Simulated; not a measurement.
A set of 12 reactions (group exchange), with CCSD(T)/CBS values in kJ/mol:

```tsv
reaction	ΔE
`C=C(C)[SiH3]` + `CC=O` → `C=C(C)C(C)=O` + SiH₄	-10.2
`[CH3][InH]/[CH]=C\F` + `[CH3][SnH3]` → `[CH3][SnH2]/[CH]=C\F` + `[CH3][InH2]`	9.5
`[OH][SnH2][NH][SiH3]` + `CO[SiH2]Cl` → `CO[SiH]([SiH3])Cl` + `[NH2][SnH2][OH]`	69.0
`O[SiH](F)[SeH]` + `CC` → `CC[SeH]` + `O[SiH2]F`	111.7
`F[SiH2]C[TeH]` + `OC=S` → `OC(=S)[TeH]` + `C[SiH2]F`	-5.5
`C[Si]([SiH3])(Cl)Cl` + `Oc1ccccc1` → `C[Si](Cl)(Cl)c1ccccc1` + `O[SiH3]`	-158.1
`C/N=C(\C)O` + `[MgH][Cl]` → `[CH3][Mg][Cl]` + `C/N=C/O`	-19.9
`[CH3][Al]([F])[S][SiH3]` + `BOCC` → `CBOCC` + `[F][AlH][S][SiH3]`	-1.5
`C=CB(S)Cl` + `FCOC(F)(F)F` → `FB(S)Cl` + `C=CCOC(F)(F)F`	-139.6
`CBC(C)Cl` + `CNC=[Se]` → `CBNC=[Se]` + `CC(C)Cl`	-138.0
`BCBO` + `C#CCO` → `BCBCC#C` + `OO`	381.9
`CNC(=O)[SiH2]Cl` + `CB(O)S` → `OB(S)[SiH2]Cl` + `CNC(C)=O`	41.1
```

Calculated with an electronic-structure code (gas phase, PBE0-D4/def2-TZVP geometries, no zero-point term in ΔE). CBS: MP2 limit from def2 TZ/QZ plus the TZ coupled-cluster correction, frozen cores. This one scheme is used for every species. Double bonds are as drawn, so ΔE can hold a change between cis and trans. Functionals use def2-TZVPP. B3LYP here is the variant with VWN-RPA as its local correlation; programs differ in this. def2 core potentials past Kr. For In, Mg, Se, Sn, Te outer-core shells are correlated without core-valence functions, which leaves a few kJ/mol of doubt a bond. Scalar relativity is left out up to krypton. Each species was taken in one conformer, which may not be the lowest. Close contacts that the SMILES don't draw, and that count in the energies: Cl···B 2.30 Å in `CBC(C)Cl`.

Q: Give the mean, mean absolute and largest difference (level minus CCSD(T)/CBS, kJ/mol) for: r2SCAN-D4, ωB97X-V, ωB97M-V, B3LYP, HF/def2-TZVPP, MP2/def2-TZVPP, SCS-MP2/def2-TZVPP, CCSD/def2-TZVPP, HF/def2-QZVPP, MP2/def2-QZVPP, SCS-MP2/def2-QZVPP, HF/CBS(def2), MP2/CBS(def2), CCSD/CBS(def2). (Estimate.)

A: Computed: 
```
             level  mean  mean absolute  largest
         r2SCAN-D4  -1.2            9.0    -34.2
           ωB97X-V   1.5            4.8     15.2
           ωB97M-V   1.4            3.2     -9.7
             B3LYP   1.8            4.5     21.1
     HF/def2-TZVPP  10.3           14.6    106.7
    MP2/def2-TZVPP  -0.6            4.1    -16.9
SCS-MP2/def2-TZVPP   0.9            4.7     16.0
   CCSD/def2-TZVPP   1.7            3.6     17.5
     HF/def2-QZVPP  10.3           14.9    108.0
    MP2/def2-QZVPP  -0.6            4.2    -18.1
SCS-MP2/def2-QZVPP   1.0            4.8     18.8
      HF/CBS(def2)  10.3           14.9    108.2
     MP2/CBS(def2)  -0.5            4.4    -18.1
    CCSD/CBS(def2)   1.8            3.0     20.0
```

The largest T1 diagnostic in the set is 0.018, for `OC=S` (customary mark 0.02).

CCSD(T)/CBS is a level of theory with its own doubt, and the functionals carry their triple-zeta basis error, so these figures describe this set and don't rank the functionals.

Wall-clock times of runs on species here (3 to 18 atoms): PBE0-D4/def2-TZVPP single point (48 runs), 0.4 to 9 s each on 2 to 6 threads, plus one NVIDIA H100 GPU for 4 of the runs; wB97X-V/def2-TZVPP single point (48 runs), 1.2 to 28 s each on 2 to 6 threads, plus one NVIDIA H100 GPU for 4 of the runs; wB97M-V/def2-TZVPP single point (48 runs), 1.6 to 29 s each on 2 to 6 threads, plus one NVIDIA H100 GPU for 4 of the runs; CCSD(T)/def2-QZVPP single point (7 runs), 6 s to 4.8 min each on 2 to 4 threads, plus one NVIDIA H100 GPU for one of the runs; PBE0-D4/def2-TZVP relaxation (48 runs), 1.7 s to 2.5 min each on 2 to 6 threads, plus one NVIDIA H100 GPU for 4 of the runs; PBE0-D4/def2-TZVP vibrational analysis (35 runs), 3.8 s to 7.5 min each on 2 to 4 threads, plus one NVIDIA H100 GPU for one of the runs. They ran on various AMD EPYC, Arm Neoverse and Intel Xeon processors (where recorded). Some hosts and some GPUs were shared, so the times are rough. The program was a development build.
